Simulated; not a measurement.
Ligand exchange: C2H3F2I + CuI → C2H3FI2 + CuF

Species: C2H3F2I `FCC(F)I`, singlet; CuI, singlet; C2H3FI2 `FC(I)CI`, singlet; CuF (fluorocopper), singlet. The partners trade F for I: C–F and Cu–I bonds give way to C–I and Cu–F.

Shapes, held fixed at every level: PBE0-D4/def2-TZVP. Flexible molecules stand in one conformer, not always the lowest. Programs: an electronic-structure code. The zero-point and thermal change to 298 K, harmonic and unscaled (PBE0-D4/def2-TZVP), is -4.5 kJ/mol.

```json
{"level": "SPW92/def2-TZVPP", "kind": "LDA", "ΔH(298 K) (kJ/mol)": "+106.4", "core time (sum over the molecules)": "11 s"}
{"level": "B3LYP-D4/def2-TZVPP", "kind": "global hybrid", "ΔH(298 K) (kJ/mol)": "+97.9", "core time (sum over the molecules)": "39 s"}
{"level": "BHLYP-D4/def2-TZVPP", "kind": "global hybrid", "ΔH(298 K) (kJ/mol)": "+117.0", "core time (sum over the molecules)": "34 s"}
{"level": "PBE0-D4/def2-TZVPP", "kind": "global hybrid", "ΔH(298 K) (kJ/mol)": "+108.8", "core time (sum over the molecules)": "26 s"}
{"level": "r2SCAN0-D4/def2-TZVPP", "kind": "global hybrid", "ΔH(298 K) (kJ/mol)": "+114.6", "core time (sum over the molecules)": "43 s"}
{"level": "wB97M-V/def2-TZVPP", "kind": "range-separated hybrid", "ΔH(298 K) (kJ/mol)": "+104.8", "core time (sum over the molecules)": "95 s"}
{"level": "wB97X-V/def2-TZVPP", "kind": "range-separated hybrid", "ΔH(298 K) (kJ/mol)": "+103.2", "core time (sum over the molecules)": "66 s"}
```

wB97X-V/def2-TZVPP gives ΔH(298 K) = +103.2 kJ/mol; the levels span +97.9 to +117.0. The median of the levels is +106.4. No measured value is set beside it here. For atoms past krypton def2 sets carry core potentials with scalar relativity. Relativity is left out for Cu. Core time is wall time times threads, on shared x86 and Arm servers, and rough.

Cost: 32 timed runs behind this (inputs of 2 to 8 atoms) took 0.45 s to 2.6 min of wall time each (median 2.7 s), on 2 to 4 threads of various AMD EPYC processors (where recorded). For example: PBE0-D4/def2-TZVPP single point (4 runs), 0.45 to 3.6 s each; B3LYP-D4/def2-TZVPP single point (4 runs), 0.65 to 5.5 s each; wB97X-V/def2-TZVPP single point (4 runs), 1.2 to 9.5 s each; PBE0-D4/def2-TZVP vibrational analysis (4 runs), 5.5 s to 2.6 min each. The times give a sense of scale, and aren't a controlled comparison. Some hosts were shared with other jobs. The program was a development build.
